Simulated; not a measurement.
Ionisation ladder of rhodium, from Rh I to Rh XXII. Each ion is in the ground configuration listed by NIST, and IE = E(next ion) - E(this ion). All-electron calculation, Dirac Kohn-Sham, exchange-only PBE, spin-unpolarised, spherical densities, finite nucleus; open shells fill j = l - 1/2 first; Fermi nuclear charge, rms radius 4.4945 fm. Program: a radial shooting solver on a logarithmic mesh with Libxc functionals.

species,configuration,E (hartree),"IE, Delta-SCF (eV)",-e(HOMO) (eV),HOMO,<r> HOMO (bohr),"IE, NIST (eV)",kind,error (eV)
Rh I,[Kr] 4d8 5s1,-4782.63665,6.944,3.757,5s1/2,3.42,7.459,exp.,-0.515
Rh II,[Kr] 4d8,-4782.38148,18.276,12.450,4d5/2,1.57,18.080,semi-emp.,+0.196
Rh III,[Kr] 4d7,-4781.70983,31.104,24.416,4d5/2,1.47,31.060,semi-emp.,+0.044
Rh IV,[Kr] 4d6,-4780.56678,45.414,38.036,4d5/2,1.39,42,theory,+3.414
Rh V,[Kr] 4d5,-4778.89784,60.960,52.997,4d5/2,1.32,63,theory,-2.040
Rh VI,[Kr] 4d4,-4776.65761,78.211,69.682,4d3/2,1.26,80,theory,-1.789
Rh VII,[Kr] 4d3,-4773.78342,95.898,86.901,4d3/2,1.21,97,theory,-1.102
Rh VIII,[Kr] 4d2,-4770.25923,114.47,105.04,4d3/2,1.17,115,theory,-0.6
Rh IX,[Kr] 4d1,-4766.05245,133.87,124.04,4d3/2,1.14,135,theory,-1.1
Rh X,[Kr],-4761.13274,206.13,194.92,4p3/2,0.989,207.51,semi-emp.,-1.4
Rh XI,[Ar] 3d10 4s2 4p5,-4753.55749,228.91,217.44,4p3/2,0.972,228,theory,+0.9
Rh XII,[Ar] 3d10 4s2 4p4,-4745.14513,252.18,240.47,4p3/2,0.956,252,theory,+0.1
Rh XIII,[Ar] 3d10 4s2 4p3,-4735.87758,275.91,263.97,4p3/2,0.941,277,theory,-1.1
Rh XIV,[Ar] 3d10 4s2 4p2,-4725.73818,306.00,293.63,4p1/2,0.909,306,theory,0.0
Rh XV,[Ar] 3d10 4s2 4p1,-4714.49274,331.01,318.44,4p1/2,0.896,331.6,semi-emp.,-0.6
Rh XVI,[Ar] 3d10 4s2,-4702.32852,390.84,377.69,4s1/2,0.858,389.3,theory,+1.5
Rh XVII,[Ar] 3d10 4s1,-4687.96530,417.54,404.09,4s1/2,0.847,416.0,semi-emp.,+1.6
Rh XVIII,[Ar] 3d10,-4672.62117,737.21,707.66,3d5/2,0.361,739,theory,-1.8
Rh XIX,[Ar] 3d9,-4645.52922,797.40,767.03,3d5/2,0.355,794,theory,+3.4
Rh XX,[Ar] 3d8,-4616.22533,859.21,828.04,3d5/2,0.349,857,theory,+2.2
Rh XXI,[Ar] 3d7,-4584.64993,922.62,890.65,3d5/2,0.343,921,theory,+1.6
Rh XXII,[Ar] 3d6,-4550.74440,987.59,954.84,3d5/2,0.338,984,theory,+3.6

Reference values: NIST Atomic Spectra Database (exp. = measured, semi-emp. = semi-empirical, theory = theoretical value adopted there). The ionisation energy per charge of the ion left behind rises most, in proportion, at Rh XVIII ([Ar] 3d10), from 24.561 to 40.956 eV. Against the entries that are not theoretical the mean signed error is -1.0 % and the largest -6.9 %. Spin polarisation and multiplet splitting are left out, so open shells lie too high by an amount that depends on their filling.

Beside tabulated values, note that spin-unpolarised runs miss the spin-polarisation part of the exchange energy of open shells.

Run times: 23 timed runs behind this took 0.06 to 0.12 s of wall time each (median 0.08 s), on one thread (processor not recorded).
